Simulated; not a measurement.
System: H3GeO2, charge 0, doublet. H3GeO2 (SMILES [O][GeH2][OH], doublet).
B3LYP-D3(BJ)/def2-TZVP minimum from the program:
```xyz
6

Ge     0.3142    -0.0358     0.0044
O     -0.4056     1.5094     0.5771
O     -0.9258    -1.1556    -0.6087
H      0.9944    -0.5690     1.2802
H      1.2246     0.2286    -1.1960
H     -1.6218    -1.3456     0.0292
```
Charge 0, spin multiplicity 2.

Total energies in hartree. Radicals and triplets start from unrestricted determinants; spin-orbit coupling is neglected. Cores are frozen in correlated methods (noble-gas shells, and filled d and f shells in the p block). No relativity. Where a partner has so few electrons that a lower coupled-cluster level is exact, that level stands in.

```csv
species,HF/cc-pVTZ,CCSD(T)/cc-pVTZ,HF/cc-pVQZ,CCSD(T)/cc-pVQZ,CCSD(T)/cc-pVDZ,CCSDT(Q)/cc-pVDZ
"1: H3GeO2 (SMILES [GeH2]([O])[OH], doublet)",-2226.93174,-2227.52884,-2226.94916,-2227.58919,-2227.26602,-2227.26821
2: Ge (triplet),-2075.36107,-2075.42794,-2075.36359,-2075.43284,-2075.34866,-2075.34895
3: O (triplet),-74.81176,-74.97396,-74.81729,-74.99357,-74.90995,-74.91013
4: H (doublet),-0.49981,-0.49981,-0.49995,-0.49995,-0.49928,-0.49928
```

Problem. Work out the atomisation energy (electronic, to ground-state atoms) in kJ/mol: take Hartree-Fock from cc-pVQZ, extrapolate the CCSD(T) correlation energy as X^-3 (X = 3, 4), and add CCSDT(Q) - CCSD(T) in cc-pVDZ. 1 hartree = 2625.5 kJ/mol.

Solution. 
Species 1: correlation (64·(-0.64003) - 27·(-0.59710))/37 = -0.67136; step -0.00219; E1 = -2226.94916 + (-0.67136) + (-0.00219) = -2227.62271
Species 2: correlation (64·(-0.06925) - 27·(-0.06687))/37 = -0.07099; step -0.00029; E2 = -2075.36359 + (-0.07099) + (-0.00029) = -2075.43487
Species 3: correlation (64·(-0.17628) - 27·(-0.16220))/37 = -0.18655; step -0.00018; E3 = -74.81729 + (-0.18655) + (-0.00018) = -75.00402
Species 4: correlation (64·(0.00000) - 27·(0.00000))/37 = 0.00000; step +0.00000; E4 = -0.49995 + (0.00000) + (+0.00000) = -0.49995
-1·E1 +1·E2 +2·E3 +3·E4 = 0.67995 hartree = 1785.2 kJ/mol.
